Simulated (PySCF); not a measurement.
Match the calculated data to a structure.

All candidates are C5H14GaN.

* Triplet: lowest triplet excitation (Tamm–Dancoff): 6.52 eV [TDA CAM-B3LYP/def2-SVPD]
* Dipole: 4.50 D [CAM-B3LYP/def2-SVPD]
* UV, first state: lowest singlet excitation: 6.97 eV (178 nm, f = 0.001) [TDDFT CAM-B3LYP/def2-SVPD]
* Rotational structure: rotational constants A, B, C: 2.226, 1.368, 1.124 GHz [PBE0-D3(BJ)/def2-SVP]
* 1H NMR: chemical shifts (computed TMS as zero) by class: 4.07 (3 H), 2.43 (6 H), 1.58 (2 H), 1.30 (1 H), 0.48 (2 H) ppm [GIAO B3LYP/pcSseg-1]
* Valence photoelectron: vertical ionisation energy: 9.74 eV [ΔSCF CAM-B3LYP/def2-SVPD]
* NMR, other nuclei: isotropic shieldings of nuclei other than C and H, by class: 201 (1 N), 1467 (1 Ga) ppm [GIAO B3LYP/pcSseg-1]
* XPS: C1s 290.8 (×2), C1s 291.8, C1s 291.8 (×2), N1s 406.1 eV [ΔSCF SCAN, pcX-2 on the ionised atom, pcseg-1 elsewhere, spin-free X2C]
* 13C NMR: chemical shifts (computed TMS as zero) by class: 48.8 (2 C), 44.6 (1 C), 7.4 (2 C) ppm [GIAO B3LYP/pcSseg-1]
* Polarisability: 99.1 au [CAM-B3LYP/def2-SVPD]

Gas-phase values; electronic properties from PySCF, density fitting. Levels stand in brackets. The structure is a single PBE0-D3(BJ)/def2-SVP conformer in the gas phase; no vibrational or solvent corrections. Relativistic effects, spin–orbit coupling among them, are left out (core-ionisation runs apart) although an element past zinc is present. NMR classes are plain means over equivalent atoms (diastereotopic ones count apart unless rotation or inversion swaps them), as if these changed places fast.

**Question.** Which candidate is it?
A. `C[N+]1(C)CC[CH2][GaH2-]1`
B. `CC/C=[C](\C)[GaH2-][NH3+]`
C. `C[N+](C)([GaH3-])C1CC1`
D. `C=CC[C@@H](C)[GaH2-][NH3+]`

**Answer.** C. It is `C[N+](C)([GaH3-])C1CC1`. Numbering: `[CH3:1][N+:2]([CH3:3])([GaH3-:4])[CH:5]1[CH2:6][CH2:7]1`. 5 carbons fall into 3 classes; from least to most shielded: N-methyl carbon [C1/C3] (48.8 ppm, 2 C), ring sp3 carbon bound to nitrogen [C5] (44.6 ppm), three-membered-ring carbon [C6/C7] (7.4 ppm, 2 C). Hydrogen classes from least to most shielded: 3 H on a gallium bonded to N and 3 H, Ga4 (4.07 ppm), 6 H on 2 N-methyl carbons, C1/C3 (2.43 ppm, a mean of values up to 1.0 ppm apart in this geometry), 2 H on 2 three-membered-ring carbons, C6/C7 (1.58 ppm), 1 H on an sp3 carbon bound to nitrogen, C5 (1.30 ppm), 2 H on 2 three-membered-ring carbons, C6/C7 (0.48 ppm). The other shieldings belong to: 201 ppm, nitrogen bonded to 3 C and Ga [N2]; 1467 ppm, gallium bonded to N and 3 H [Ga4]. The core levels belong to: C1s 290.8 eV, three-membered-ring carbon [C6/C7]; C1s 291.8 eV, sp3 carbon bound to nitrogen [C5]; C1s 291.8 eV, N-methyl carbon [C1/C3]; N1s 406.1 eV, nitrogen bonded to 3 C and Ga [N2]. One atom of each topological class was ionised and stands for its class. No core level of Ga was computed. By its constants the optimised geometry is an asymmetric top. NMR values of atoms bound to Ga lack the spin–orbit term that these neighbours bring.

The others, at the same levels:
- `C=CC[C@@H](C)[GaH2-][NH3+]` fails: it has 5 carbon classes against 3; its computed 13C shifts are 150.2 (1 C), 121.4 (1 C), 45.3 (1 C), 25.4 (1 C), 21.9 (1 C) ppm, core binding energies are C1s 289.1, C1s 289.6, C1s 290.0, C1s 290.0, C1s 290.0, N1s 407.1 eV and 1H shifts are 6.29 (1 H), 5.24 (1 H), 5.00 (1 H), 4.32 (1 H), 4.11 (1 H), 2.39 (1 H), 2.22 (1 H), 1.41 (3 H), 1.23 (3 H), 0.41 (1 H) ppm.
- `CC/C=[C](\C)[GaH2-][NH3+]` fails: it has 5 carbon classes against 3; its computed 13C shifts are 159.2 (1 C), 156.0 (1 C), 25.8 (1 C), 20.4 (1 C), 15.8 (1 C) ppm, core binding energies are C1s 288.8, C1s 289.2, C1s 290.1, C1s 290.1, C1s 290.3, N1s 407.0 eV and 1H shifts are 5.98 (1 H), 4.35 (2 H), 1.97 (2 H), 1.89 (3 H), 1.43 (3 H), 1.12 (3 H) ppm.
- `C[N+]1(C)CC[CH2][GaH2-]1` fails: its computed lowest singlet excitation is 6.38 eV (194 nm, f = 0.022) (against 6.97 eV), vertical ionisation energy is 8.79 eV (against 9.74 eV) and lowest triplet excitation (Tamm–Dancoff) is 6.03 eV (against 6.52 eV).

Each candidate is one conformer, not necessarily the lowest. Dipoles, sizes and rotational constants follow the conformer. The torsions of the flexible species, by atom-mapped SMILES:
- `[CH3:1][N+:2]([CH3:3])([GaH3-:4])[CH:5]1[CH2:6][CH2:7]1`: C1–N2–C5–C6 83°
- `[CH2:1]=[CH:2][CH2:3][C@@H:4]([CH3:5])[GaH2-:6][NH3+:7]`: C1–C2–C3–C4 -112°, C2–C3–C4–C5 -72°, C3–C4–Ga6–N7 159°
- `[CH3:1][CH2:2]/[CH:3]=[C:4](\[CH3:5])[GaH2-:6][NH3+:7]`: C1–C2–C3–C4 -174°, C3–C4–Ga6–N7 100°

The conformers of `C[N+]1(C)CC[CH2][GaH2-]1` aren't listed.

Cost: 9 timed runs behind this (inputs of 21 atoms) took 74 s to 18 min of wall time each (median 4 min), on one thread of AMD EPYC or Arm Neoverse N1 (where recorded). Of these: B3LYP/pcSseg-1 NMR shielding (3 runs), 74 to 94 s each; PBE0-D3(BJ)/def2-SVP geometry optimisation, 6.1 min; TDDFT CAM-B3LYP/def2-SVPD (2 runs), 14 to 18 min each. The times give a sense of scale, and aren't a controlled comparison. Some hosts were shared, so the times are rough.
